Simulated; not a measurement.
Task: Mt, 109 electrons, occupied as [Rn] 5f14 6d7 7s2 (a chosen configuration; the ground configuration is not known). Method: Dirac Kohn-Sham, HCTH/407, spin-unpolarised, spherical densities, point nucleus; open shells fill j = l - 1/2 first; computed with a radial shooting solver on a logarithmic mesh with Libxc functionals. Some entries of the table are withheld. Estimate them.

orbital,occ.,eigenvalue (hartree),<r> (bohr),<1/r> (bohr^-1)
1s1/2,2,-6574.069,0.01026,178.1
2s1/2,2,-1318.794,0.04221,47.13
2p1/2,2,-1276.500,0.03315,46.76
2p3/2,4,-933.4820,0.04605,27.83
3s1/2,2,-350.3398,0.1116,16.53
3p1/2,2,-331.5604,0.1037,16.35
3p3/2,4,-249.0624,0.1267,11.30
3d3/2,4,-222.2823,0.1081,11.20
3d5/2,6,-207.7565,0.1145,10.42
4s1/2,2,-98.32126,0.2398,7.025
4p1/2,2,-89.55381,0.2361,6.881
4p3/2,4,-66.28528,0.2785,5.159
4d3/2,4,-53.36844,0.2701,4.994
4d5/2,6,-49.51733,0.2816,4.714
4f5/2,6,-32.51076,0.2612,4.497
4f7/2,8,-31.38947,0.2665,4.393
5s1/2,2,-24.64159,0.4773,3.226
5p1/2,2,-20.85686,0.4876,3.100
5p3/2,4,-14.34075,0.5726,2.432
5d3/2,4,-9.03470,(1),(2)
5d5/2,6,-8.10203,(3),(4)
6s1/2,2,-4.13469,0.9969,1.401
6p1/2,2,-2.85249,1.078,1.277
5f5/2,6,(5),0.7651,1.706
5f7/2,8,(6),0.7845,1.661
6p3/2,4,-1.60716,1.327,0.9862
7s1/2,2,-0.29925,2.692,0.4767
6d3/2,4,-0.26591,1.884,0.6930
6d5/2,3,-0.18412,2.076,0.6305
7p1/2,0,-0.09231,3.727,0.3431

Result: 
(1) 5d3/2 <r> (bohr): 0.6100
(2) 5d3/2 <1/r> (bohr^-1): 2.225
(3) 5d5/2 <r> (bohr): 0.6363
(4) 5d5/2 <1/r> (bohr^-1): 2.109
(5) 5f5/2 eigenvalue (hartree): -1.93642
(6) 5f7/2 eigenvalue (hartree): -1.75412

The run behind this took 0.28 s (wall time) on one thread (processor not recorded).
